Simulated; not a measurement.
Program: an electronic-structure code.

Input:

```yaml
crystal:
  periodic: [false, false, false]
  atoms:
    - { symbol: "N", position_ang: [-0.02696, 1.245096, -0.305313] }
    - { symbol: C, position_ang: [0.280439, -0.111092, -0.182322] }
    - { symbol: F, position_ang: [1.032047, -0.475532, -1.232903] }
    - { symbol: F, position_ang: [1.023084, -0.41939, 0.919018] }
    - { symbol: Te, position_ang: [-1.598092, -1.246769, -0.096867] }
    - { symbol: H, position_ang: [-0.533254, 1.597793, 0.500869] }
    - { symbol: H, position_ang: [0.812412, 1.798245, -0.477484] }
    - { symbol: H, position_ang: [-0.897476, -2.445352, 0.819102] }
basis:
  gaussian: { orbitals: def2-SVP }
hamiltonian:
  xc: pbe0
  dispersion: d4
neb:
  order_check: false
  images: 7
  f_tol: 0.05
  max_iterations: 8
  initial_path: idpp
  spring: 0.1
  final_atoms:
    - { symbol: "N", position_ang: [0.0267112, 1.2788991, 0.04671315] }
    - { symbol: C, position_ang: [0.32563225, -0.08386699, 0.09594125] }
    - { symbol: F, position_ang: [0.71635604, -0.61514055, -1.0974694] }
    - { symbol: F, position_ang: [1.36497273, -0.26629384, 0.92516932] }
    - { symbol: Te, position_ang: [-1.4619889, -1.15617013, 0.78886993] }
    - { symbol: H, position_ang: [-0.70633667, 1.48263825, -0.62580019] }
    - { symbol: H, position_ang: [0.86045598, 1.83382872, -0.14527357] }
    - { symbol: H, position_ang: [-1.03360263, -2.53089556, -0.04405049] }
  optimiser: bfgs
```

Launched with:

```bash
$ dft run input.yaml --threads 2 --pin off --max-ram 3072MiB --backend cpu --events-out ev --progress --plain --runs-dir out
```

**Question.** What does the program answer?

**Answer.** The input was rejected before any iteration.

```
Error: YAML parse error: error: line 33 column 14: unknown variant `bfgs`, expected one of quadratic_models, fire, lbfgs
  --> <input>:33:14
   |
31 |     - { symbol: H, position_ang: [0.86045598, 1.83382872, -0.14527357] }
32 |     - { symbol: H, position_ang: [-1.03360263, -2.53089556, -0.04405049] }
33 |   optimiser: bfgs
   |              ^ unknown variant `bfgs`, expected one of quadratic_models, fire, lbfgs
```

Time and hardware: the PBE0-D4/def2-SVP path search behind this (8 atoms in its input) lasted 0.02 s of wall time on 2 threads of Intel Xeon Platinum 8488C (Sapphire Rapids). The host was shared, so the time is rough. The program was a development build.
